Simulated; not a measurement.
# Molecular dynamics of FGe2H5

The input (input.yaml):

```yaml
crystal:
  periodic: [false, false, false]
  atoms:
    - { symbol: Ge, position_ang: [-0.031562, 0.018435, -0.063614] }
    - { symbol: F, position_ang: [0.00456, -0.389044, 1.618235] }
    - { symbol: Ge, position_ang: [2.305907, 0.005174, -0.807589] }
    - { symbol: H, position_ang: [2.837941, -1.421584, -0.668926] }
    - { symbol: H, position_ang: [2.367683, 0.385104, -2.298099] }
    - { symbol: H, position_ang: [3.169288, 1.019887, -0.040822] }
    - { symbol: H, position_ang: [-0.629561, 1.417792, -0.161577] }
    - { symbol: H, position_ang: [-0.914657, -1.023645, -0.749466] }
basis:
  gaussian: { orbitals: def2-SVP }
hamiltonian:
  xc: hf
md:
  timestep: 4.0
  n_steps: 40
  ensemble: nve
  temperature: 200.0
  initial_velocities: maxwell_boltzmann
  seed: 692454
```

Run as:

```bash
$ dft run input.yaml --threads 1 --pin off --max-ram 2048MiB --backend cpu --events-out ev --progress --plain --runs-dir out
```

It goes on from the last frame of an earlier run, with new velocities.

Output, in part (step lines, the closing report, with atoms numbered from 0):

```
md step     0: t =     0.00 fs  T =   200.0 K  F+E_penalty+E_count = -115716.49201083 eV  E_kin = 0.155112 eV  conserved = -115716.33689883 eV  (34 SCF iters)
md step     1: t =     4.00 fs  T =   129.8 K  F+E_penalty+E_count = -115716.32554576 eV  E_kin = 0.100702 eV  conserved = -115716.22484327 eV  (31 SCF iters)
md step     2: t =     8.00 fs  T =   105.5 K  F+E_penalty+E_count = -115716.28520999 eV  E_kin = 0.081785 eV  conserved = -115716.20342531 eV  (32 SCF iters)
md step     3: t =    12.00 fs  T =   182.4 K  F+E_penalty+E_count = -115716.41638188 eV  E_kin = 0.141475 eV  conserved = -115716.27490675 eV  (32 SCF iters)
md step     4: t =    16.00 fs  T =   142.4 K  F+E_penalty+E_count = -115716.15395010 eV  E_kin = 0.110454 eV  conserved = -115716.04349583 eV  (30 SCF iters)
md step     5: t =    20.00 fs  T =   177.5 K  F+E_penalty+E_count = -115716.08038883 eV  E_kin = 0.137637 eV  conserved = -115715.94275160 eV  (31 SCF iters)
md step     6: t =    24.00 fs  T =   278.3 K  F+E_penalty+E_count = -115716.21065802 eV  E_kin = 0.215807 eV  conserved = -115715.99485132 eV  (32 SCF iters)
md step     7: t =    28.00 fs  T =   167.8 K  F+E_penalty+E_count = -115715.52442408 eV  E_kin = 0.130153 eV  conserved = -115715.39427133 eV  (31 SCF iters)
md step     8: t =    32.00 fs  T =   682.7 K  F+E_penalty+E_count = -115715.16008973 eV  E_kin = 0.529463 eV  conserved = -115714.63062624 eV  (36 SCF iters)
md step     9: t =    36.00 fs  T =   568.1 K  F+E_penalty+E_count = -115714.96048050 eV  E_kin = 0.440618 eV  conserved = -115714.51986274 eV  (30 SCF iters)
md step    10: t =    40.00 fs  T =   653.1 K  F+E_penalty+E_count = -115715.52746630 eV  E_kin = 0.506504 eV  conserved = -115715.02096245 eV  (37 SCF iters)
md step    11: t =    44.00 fs  T =  2195.2 K  F+E_penalty+E_count = -115714.42754630 eV  E_kin = 1.702518 eV  conserved = -115712.72502865 eV  (36 SCF iters)
md step    12: t =    48.00 fs  T =  7305.2 K  F+E_penalty+E_count = -115711.63915658 eV  E_kin = 5.665591 eV  conserved = -115705.97356536 eV  (63 SCF iters)
md step    13: t =    52.00 fs  T =  4642.1 K  F+E_penalty+E_count = -115708.92106978 eV  E_kin = 3.600264 eV  conserved = -115705.32080538 eV  (28 SCF iters)
md step    14: t =    56.00 fs  T =  2760.7 K  F+E_penalty+E_count = -115707.64998583 eV  E_kin = 2.141051 eV  conserved = -115705.50893509 eV  (30 SCF iters)
md step    15: t =    60.00 fs  T =  3551.6 K  F+E_penalty+E_count = -115708.46476470 eV  E_kin = 2.754446 eV  conserved = -115705.71031856 eV  (32 SCF iters)
md step    16: t =    64.00 fs  T = 34863.0 K  F+E_penalty+E_count = -115699.72484046 eV  E_kin = 27.038384 eV  conserved = -115672.68645666 eV  (29 SCF iters)
md step    17: t =    68.00 fs  T = 173546.5 K  F+E_penalty+E_count = -115701.54906742 eV  E_kin = 134.595691 eV  conserved = -115566.95337626 eV  (76 SCF iters)
md step    18: t =    72.00 fs  T = 172698.7 K  F+E_penalty+E_count = -115700.70150275 eV  E_kin = 133.938167 eV  conserved = -115566.76333576 eV  (48 SCF iters)
md step    19: t =    76.00 fs  T = 173908.0 K  F+E_penalty+E_count = -115702.10530136 eV  E_kin = 134.876087 eV  conserved = -115567.22921481 eV  (72 SCF iters)
md step    20: t =    80.00 fs  T = 201879.7 K  F+E_penalty+E_count = -115693.90785610 eV  E_kin = 156.569847 eV  conserved = -115537.33800959 eV  (45 SCF iters)
md step    21: t =    84.00 fs  T = 319567.0 K  F+E_penalty+E_count = -115693.16745595 eV  E_kin = 247.843407 eV  conserved = -115445.32404892 eV  (86 SCF iters)
md step    22: t =    88.00 fs  T = 317084.1 K  F+E_penalty+E_count = -115691.49709659 eV  E_kin = 245.917715 eV  conserved = -115445.57938202 eV  (88 SCF iters)
md step    23: t =    92.00 fs  T = 316728.4 K  F+E_penalty+E_count = -115691.21676888 eV  E_kin = 245.641845 eV  conserved = -115445.57492342 eV  (80 SCF iters)
md step    24: t =    96.00 fs  T = 318150.2 K  F+E_penalty+E_count = -115692.28992741 eV  E_kin = 246.744598 eV  conserved = -115445.54532981 eV  (62 SCF iters)
md step    25: t =   100.00 fs  T = 319600.9 K  F+E_penalty+E_count = -115694.27798937 eV  E_kin = 247.869685 eV  conserved = -115446.40830456 eV  (61 SCF iters)
md step    26: t =   104.00 fs  T = 320259.4 K  F+E_penalty+E_count = -115694.40998978 eV  E_kin = 248.380387 eV  conserved = -115446.02960272 eV  (52 SCF iters)
md step    27: t =   108.00 fs  T = 320413.5 K  F+E_penalty+E_count = -115693.56244918 eV  E_kin = 248.499912 eV  conserved = -115445.06253668 eV  (53 SCF iters)
md step    28: t =   112.00 fs  T = 319085.0 K  F+E_penalty+E_count = -115692.47069498 eV  E_kin = 247.469550 eV  conserved = -115445.00114477 eV  (61 SCF iters)
md step    29: t =   116.00 fs  T = 318672.9 K  F+E_penalty+E_count = -115692.11300875 eV  E_kin = 247.149974 eV  conserved = -115444.96303440 eV  (79 SCF iters)
md step    30: t =   120.00 fs  T = 319012.3 K  F+E_penalty+E_count = -115692.43637800 eV  E_kin = 247.413160 eV  conserved = -115445.02321831 eV  (59 SCF iters)
md step    31: t =   124.00 fs  T = 319977.4 K  F+E_penalty+E_count = -115692.87304647 eV  E_kin = 248.161637 eV  conserved = -115444.71140934 eV  (120 SCF iters)
md step    32: t =   128.00 fs  T = 320809.2 K  F+E_penalty+E_count = -115693.27083706 eV  E_kin = 248.806782 eV  conserved = -115444.46405511 eV  (120 SCF iters)
md step    33: t =   132.00 fs  T = 319587.9 K  F+E_penalty+E_count = -115691.63241220 eV  E_kin = 247.859599 eV  conserved = -115443.77281360 eV  (60 SCF iters)
md step    34: t =   136.00 fs  T = 319330.1 K  F+E_penalty+E_count = -115690.97216844 eV  E_kin = 247.659651 eV  conserved = -115443.31251729 eV  (57 SCF iters)
md step    35: t =   140.00 fs  T = 319320.8 K  F+E_penalty+E_count = -115691.10441740 eV  E_kin = 247.652456 eV  conserved = -115443.45196157 eV  (98 SCF iters)
md step    36: t =   144.00 fs  T = 319743.3 K  F+E_penalty+E_count = -115691.23739629 eV  E_kin = 247.980143 eV  conserved = -115443.25725327 eV  (105 SCF iters)
md step    37: t =   148.00 fs  T = 318397.0 K  F+E_penalty+E_count = -115691.22329479 eV  E_kin = 246.935990 eV  conserved = -115444.28730518 eV  (116 SCF iters)
md step    38: t =   152.00 fs  T = 318438.9 K  F+E_penalty+E_count = -115691.39807845 eV  E_kin = 246.968494 eV  conserved = -115444.42958465 eV  (318 SCF iters)
md step    39: t =   156.00 fs  T = 319718.9 K  F+E_penalty+E_count = -115691.59580615 eV  E_kin = 247.961151 eV  conserved = -115443.63465503 eV  (89 SCF iters)
md step    40: t =   160.00 fs  T = 319871.3 K  F+E_penalty+E_count = -115689.87086557 eV  E_kin = 248.079370 eV  conserved = -115441.79149510 eV  (310 SCF iters)
Total energy: -115689.87086557 eV, -4251.5243368987 hartree
Atom 0 at     0.318335     1.358894     1.324441 Å, force    -1.675428     3.032717    -1.806895 eV/Å
Atom 1 at    -0.424978     0.161133     2.234129 Å, force    -0.956635    -1.319364     0.719816 eV/Å
Atom 2 at     2.732204    -0.687441     0.147459 Å, force     4.881495   -11.534928    -2.991746 eV/Å
Atom 3 at    -1.441413     2.234332    -0.164994 Å, force     1.847154    -1.172774     1.592474 eV/Å
Atom 4 at    30.461744    29.046941  -111.183373 Å, force    -0.000145    -0.000163     0.000122 eV/Å
Atom 5 at    10.960991    11.864959     6.466714 Å, force    -0.012947    -0.019187    -0.009652 eV/Å
Atom 6 at     2.271434     0.411379     0.431340 Å, force    -4.083649    11.013523     2.495889 eV/Å
Atom 7 at   -83.253839  -100.229103   -79.905624 Å, force     0.000155     0.000176    -0.000009 eV/Å
Dipole moment:     4.153362     3.910316    15.032342 e Å
```

The run went to its last step. The conserved energy changed by up to 34000 meV per atom, so the integration failed: the time step of 4 fs is too long for the fastest motions that this run met, and the later frames carry no physical meaning.

Parted: Ge1–Ge3 2.45 → 3.38 Å, Ge1–H7 1.52 → 2.35 Å, Ge1–H8 1.53 → 154.61 Å, Ge3–H4 1.53 → 5.10 Å, Ge3–H5 1.54 → 118.52 Å, Ge3–H6 1.54 → 16.29 Å. Joined: Ge3–H7 3.32 → 1.22 Å. It ends as FGe + GeH + H + H + H + H. Pairs count as bonded within 1.25 times the sum of covalent radii (0.12 Å more for H–H).

Last frame:

```xyz
8
Properties=species:S:1:pos:R:3
Ge 0.318 1.359 1.324
F -0.425 0.161 2.234
Ge 2.732 -0.687 0.147
H -1.441 2.234 -0.165
H 30.462 29.047 -111.183
H 10.961 11.865 6.467
H 2.271 0.411 0.431
H -83.254 -100.229 -79.906
```

Run time: 3.3 min on 1 thread of Arm Neoverse V1 (shared host), peak memory 0.28 GiB.
